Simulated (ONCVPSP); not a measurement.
# LDA (Perdew-Wang 92) ONCV dataset for Rn (Z = 86), scalar-relativistic all-electron reference.

The input file (ONCVPSP 4.0.1):

```
# ATOM AND REFERENCE CONFIGURATION
# atsym  z   nc   nv     iexc    psfile
  Rn 86.00   13    2  -001012      upf
#
#   n    l    f
    1    0    2.00
    2    0    2.00
    2    1    6.00
    3    0    2.00
    3    1    6.00
    3    2   10.00
    4    0    2.00
    4    1    6.00
    4    2   10.00
    4    3   14.00
    5    0    2.00
    5    1    6.00
    5    2   10.00
    6    0    2.00
    6    1    6.00
#
# PSEUDOPOTENTIAL AND OPTIMIZATION
# lmax
    2
#
#   l,   rc,      ep,       ncon, nbas, qcut
    0    1.55    0.00    4    8    4.80
    1    2.00    0.00    4    7    4.70
    2    1.50    0.07    3    7    7.10
#
# LOCAL POTENTIAL
# lloc, lpopt,  rc(5),   dvloc0
    4    5    1.20    1.00
#
# VANDERBILT-KLEINMAN-BYLANDER PROJECTORs
# l, nproj, debl
    0    1    0.50
    1    2    3.00
    2    2    2.50
#
# MODEL CORE CHARGE
# icmod, fcfact, rcfact
    3    4.00    1.25
#
# LOG DERIVATIVE ANALYSIS
# epsh1, epsh2, depsh
   -2.00    5.00    0.02
#
# OUTPUT GRID
# rlmax, drl
    6.00    0.01
#
# TEST CONFIGURATIONS
# ncnf
    4
# nvcnf
#   n    l    f
    2
    6    0    2.00
    6    1    5.00
#
    2
    6    0    2.00
    6    1    4.00
#
    2
    6    0    2.00
    6    1    3.00
#
    2
    6    0    2.00
    6    1    5.50
#
```

Command:

```bash
oncvpsp.x < Rn.dat > Rn.out
```

Output (shortened: citation, most of the input echo, consistency checks and plot data are left out):

```
ONCVPSP  (Optimized Norm-Conservinng Vanderbilt PSeudopotential)
scalar-relativistic version 4.0.1

#   n    l    f        energy (Ha)
    1    0    2.00    -3.6226501E+03
    2    0    2.00    -6.5971476E+02
    2    1    6.00    -5.5938863E+02
    3    0    2.00    -1.6178225E+02
    3    1    6.00    -1.3343018E+02
    3    2   10.00    -1.0628577E+02
    4    0    2.00    -3.8538598E+01
    4    1    6.00    -2.9257838E+01
    4    2   10.00    -1.9078547E+01
    4    3   14.00    -7.9755873E+00
    5    0    2.00    -7.4176675E+00
    5    1    6.00    -4.6986879E+00
    5    2   10.00    -1.7049992E+00
    6    0    2.00    -8.1482693E-01
    6    1    6.00    -2.8999240E-01

Reference configufation results
  iterations    23
  all-electron total energy (Ha)   -2.35443636D+04

Begin loop to  construct optimized pseudo wave functions
and semi-local pseudopoentials for all angular momenta

Calculating optimized projector #   1

 for l=   0

    Fraction of norm inside rc  0.316485
    Optimizing pswf for qcut=   4.80 a_B^-1,  ecut=  11.50 Ha
    Residual kinetic energy error=  1.12D-03 Ha
 ERROR pspot:  first pseudo wave function has node,          program will stop
 ERROR pspot: try changing psp parameters for this l
```

The run stopped because the optimised pseudo-wave of the first projector has a node, so the radial equation cannot be inverted for a potential.

The run took about 0.37 s on one core of a shared server CPU.
